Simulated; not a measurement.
Results of a calculation; reference values are marked as such.
Minus the highest occupied eigenvalue (eV) across the periodic table, neutral atoms in their NIST ground configurations, period by period with the f blocks last; some elements are not shown. Code: a radial shooting solver on a logarithmic mesh with Libxc functionals. Model: Dirac Kohn-Sham, PBE, spin-unpolarised, spherical densities, finite nucleus; open shells fill j = l - 1/2 first; Fermi nuclear charge, rms radius of each element as measured or else 0.836 A^(1/3) + 0.57 fm.

He 15.764
Li 2.874  Be 5.610  B 3.608  C 5.288  N 7.079  O 9.013  F 11.086  Ne 13.298
Mg 4.705  Al 2.718  Si 4.090  P 5.477  S 6.971  Cl 8.547  Ar 10.211
K 2.319  Ca 3.766  Sc 3.246  Ti 4.274  V 4.698  Cr 2.856  Mn 5.103  Fe 5.289  Co 5.467  Ni 5.641  Cu 4.610  Zn 5.978  Ga 2.622  Ge 3.947  As 5.047  Se 6.346  Br 7.675  Kr 9.041
Rb 2.231  Sr 3.526  Zr 3.641  Nb 3.061  Mo 3.609  Tc 5.027  Ru 4.230  Rh 4.294  Pd 3.881  Ag 4.406  Cd 5.660  In 2.641  Sn 3.831  Sb 4.516  Te 5.622  I 6.732  Xe 7.855
Cs 2.086  Ba 3.229  Lu 1.867  Hf 2.821  Ta 3.740  W 4.648  Re 4.808  Os 5.675  Ir 6.292  Pt 5.603  Au 5.775  Hg 6.823  Tl 2.840  Pb 3.993  Bi 3.710  Po 4.751  At 5.773  Rn 6.791
Fr 2.170  Ra 3.279  Lr 2.391  Rf 2.408  Db 3.213  Sg 3.995  Bh 3.435  Hs 4.160
La 3.172  Ce 3.144  Pr 1.336  Nd 1.840  Pm 2.244  Sm 2.564  Eu 2.264  Gd 2.638  Tb 2.548  Dy 2.611  Ho 2.628  Er 2.604  Tm 2.542  Yb 2.446
Ac 2.410  Th 3.263  Pa 2.388  U 2.524  Np 2.470  Pu 2.088  Am 1.639  Cm 2.241  Bk 2.628  Cf 3.082  Es 3.508  Fm 3.909  Md 4.094  No 4.137

Time and hardware: 105 timed runs behind this needed 0.03 to 3.9 s of wall time each (median 0.15 s), on one thread (processor not recorded).
